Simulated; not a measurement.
Reaction (ligand exchange at the Si–Te bond): `O[Si](O)(O)[TeH]` + CH₃OH → `CO[Si](O)(O)O` + H₂Te

Computed with an electronic-structure code on PBE0-D4/def2-TZVP structures; ΔE is electronic, products minus reactants. CCSD(T)/CBS adds triple-zeta CCSD(T) − MP2 to the extrapolated MP2 energy (def2 sets, frozen cores). This one scheme is used for every species. DFT in def2-TZVPP. B3LYP here is the variant with VWN-RPA as its local correlation; programs differ in this. def2 core potentials past Kr. For Te outer-core shells are correlated without core-valence functions, which leaves a few kJ/mol of doubt a bond. One conformer a species, not always the lowest.

(1) Is it downhill or uphill in electronic energy at CCSD(T)/CBS, and by how much? (Best estimate.)

(2) What do these levels give: PBE-D4, B3LYP-D4, ωB97M-V, SCS-MP2/def2-TZVPP, CCSD/def2-TZVPP, SCS-MP2/def2-QZVPP? (Best estimate.)

Largest T1 diagnostic among the species: 0.012.

Answers

(1) The program gave: Downhill: ΔE = -13.4 kcal/mol.

(2) The program gave: PBE-D4 -9.8, B3LYP-D4 -14.1, ωB97M-V -14.5, SCS-MP2/def2-TZVPP -15.1, CCSD/def2-TZVPP -16.2, SCS-MP2/def2-QZVPP -14.1 kcal/mol.

From PBE to PBE0 (25 % exact exchange), in def2-TZVPP and without D4, ΔE moves by −1.4 kcal/mol. In def2-TZVPP, CCSD(T) changes the Hartree–Fock value by +3.4 kcal/mol (the triples alone add +0.8 kcal/mol) and MP2 changes it by +5.4 kcal/mol.

Wall-clock times of runs on species here (3 to 12 atoms): PBE-D4/def2-TZVPP single point (4 runs), 0.3 to 3.4 s each on 2 to 4 threads; CCSD(T)/def2-QZVPP single point (2 runs), 3 to 87 s each on 2 threads. They ran on AMD EPYC 7R13 or Arm Neoverse V2 (where recorded). Some hosts were shared with other jobs. The program was a development build.
